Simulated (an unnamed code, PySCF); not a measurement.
This unnamed-code input computes a SVWN5/def2-TZVPD energy:

Unnamed-code input:
```yaml
crystal:
  periodic: [false, false, false]
  atoms:
    - {symbol: C, position_ang: [-0.95874596, 0.74429262, -0.19650837]}
    - {symbol: C, position_ang: [0.31886765, 1.15752151, -0.14592291]}
    - {symbol: C, position_ang: [1.20753026, -0.02453827, 0.11022904]}
    - {symbol: C, position_ang: [0.24029220, -1.16888422, 0.19696565]}
    - {symbol: C, position_ang: [-1.00767397, -0.70433293, 0.01700432]}
    - {symbol: H, position_ang: [-1.82484590, 1.36799665, -0.36670979]}
    - {symbol: H, position_ang: [0.67781162, 2.16848402, -0.26627188]}
    - {symbol: H, position_ang: [1.78868017, 0.09183962, 1.03299620]}
    - {symbol: H, position_ang: [1.94092260, -0.16762902, -0.69254053]}
    - {symbol: H, position_ang: [0.53049914, -2.19303815, 0.37657217]}
    - {symbol: H, position_ang: [-1.91468873, -1.29200543, 0.02534749]}
basis:
  gaussian:
    orbitals: def2-TZVPD
hamiltonian:
  xc: {name: SVWN5}
output: {forces: true}
```

Write an input for the same energy in PySCF and say what it gives.


```python
from pyscf import gto, scf, dft

mol = gto.M(
    atom='''
    C    -0.95874596    0.74429262   -0.19650837
    C     0.31886765    1.15752151   -0.14592291
    C     1.20753026   -0.02453827    0.11022904
    C     0.24029220   -1.16888422    0.19696565
    C    -1.00767397   -0.70433293    0.01700432
    H    -1.82484590    1.36799665   -0.36670979
    H     0.67781162    2.16848402   -0.26627188
    H     1.78868017    0.09183962    1.03299620
    H     1.94092260   -0.16762902   -0.69254053
    H     0.53049914   -2.19303815    0.37657217
    H    -1.91468873   -1.29200543    0.02534749
    ''',
    basis='def2-tzvpd',
    charge=0,
    spin=0,
    verbose=4,
)

mf = dft.RKS(mol, xc='svwn').density_fit(auxbasis='def2-universal-jkfit')
mf.grids.level = 3
mf.conv_tol = 1e-9
mf.max_cycle = 100
mf.max_memory = 1500
mf.kernel()
if not mf.converged:
    mf = mf.newton()
    mf.kernel(mf.make_rdm1())
mf.analyze()
```
It gives -192.36671 Eh, and the unnamed code -192.36663 Eh, a difference of 0.08 mEh, from the treatment of integrals and grids.
